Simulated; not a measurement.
CH7AlGeSi can be A, `[GeH3][Al]1[CH2][SiH2]1`, or B, `[SiH3][CH]1[AlH][GeH2]1`.

Program: an electronic-structure code. Geometries: PBE0-D4/def2-TZVP. ΔE: electronic, gas phase. CBS: MP2 limit from def2 TZ/QZ plus the TZ coupled-cluster correction, frozen cores. DFT in def2-TZVPP. B3LYP here is the variant with VWN-RPA as its local correlation; programs differ in this. For Ge outer-core shells are correlated without core-valence functions, which leaves a few kJ/mol of doubt a bond. Scalar relativity is left out up to krypton. Close contacts that the SMILES don't draw, and that count in the energies: H···Al 1.92 Å in `[SiH3][CH]1[AlH][GeH2]1`.

(1) Which is lower in electronic energy at CCSD(T)/CBS, and by how much? (Estimate.)

(2) Give E(B) − E(A) in kJ/mol with CCSD/def2-TZVPP, PBE0-D4, B3LYP, B3LYP-D4, CCSD(T)/def2-TZVPP, ωB97M-V, r2SCAN-D4. (Estimate.)

Largest T1 diagnostic: 0.013.

## Answers

(1) The calculation gave: B, by 27.9 kJ/mol.

(2) The program gave: CCSD/def2-TZVPP -18.6, PBE0-D4 -17.1, B3LYP -3.6, B3LYP-D4 -13.3, CCSD(T)/def2-TZVPP -22.5, ωB97M-V -26.8, r2SCAN-D4 -20.9. None reverses the order clearly.

From PBE to PBE0 (25 % exact exchange), in def2-TZVPP and without D4, E(B) − E(A) moves by −4.3 kJ/mol. In def2-TZVPP, CCSD(T) changes the Hartree–Fock value by −18.8 kJ/mol (the triples alone add −3.9 kJ/mol) and MP2 changes it by −31.6 kJ/mol.

Wall-clock times of runs on species here (11 atoms): PBE0-D4/def2-TZVPP single point (2 runs), 3.5 to 4.5 s each; B3LYP-D4/def2-TZVPP single point (2 runs), 6 to 7.5 s each; wB97M-V/def2-TZVPP single point (2 runs), 12 to 17 s each; CCSD(T)/def2-TZVPP single point (2 runs), 56 s to 3 min each. They ran on 4 threads of Arm Neoverse V1 or Intel Xeon 6975P-C. The hosts were shared with other jobs. The program was a development build.
